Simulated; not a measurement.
All-electron atom: W+ in [Xe] 4f14 5d4 6s1.

Method: Dirac Kohn-Sham, PBE, spin-unpolarised, spherical densities, point nucleus; open shells are shared between the two j in proportion to 2j + 1; speed of light set to 116.481 atomic units (0.85 times the physical value, a model run); computed with a radial shooting solver on a logarithmic mesh with Libxc functionals.

Energy parts (hartree):
| part | energy |
|---|---|
| total | -16591.5031 |
| kinetic | 19906.0450 |
| electron-nucleus | -42554.3105 |
| Hartree | 6391.1864 |
| exchange-correlation | -334.4239 |

Orbitals (lengths in bohr, moments of r in powers of bohr; r(max) is where P^2 peaks):
orbital	occ.	eigenvalue (hartree)	r(max)
1s1/2	2	-2653.155	0.01052
2s1/2	2	-467.8838	0.06238
2p1/2	2	-446.7803	0.04530
2p3/2	4	-371.5136	0.05518
3s1/2	2	-108.2915	0.1778
3p1/2	2	-99.10426	0.1660
3p3/2	4	-82.74098	0.1863
3d3/2	4	-68.07880	0.1456
3d5/2	6	-64.83111	0.1510
4s1/2	2	-22.85980	0.4056
4p1/2	2	-19.07083	0.4050
4p3/2	4	-15.24780	0.4476
4d3/2	4	-9.33890	0.4444
4d5/2	6	-8.69895	0.4575
5s1/2	2	-3.45402	0.9254
5p1/2	2	-2.32080	0.9913
5p3/2	4	-1.76262	1.113
4f5/2	6	-1.43245	0.4283
4f7/2	8	-1.32237	0.4353
6s1/2	1	-0.47789	2.456
5d3/2	1.6	-0.44081	1.462
5d5/2	2.4	-0.40219	1.530

The highest occupied level is 5d5/2 at -10.944 eV. The density falls to 0.001 e/bohr^3 at r = 4.29 bohr.

The calculation behind this took 0.18 s of wall time on one thread (processor not recorded).
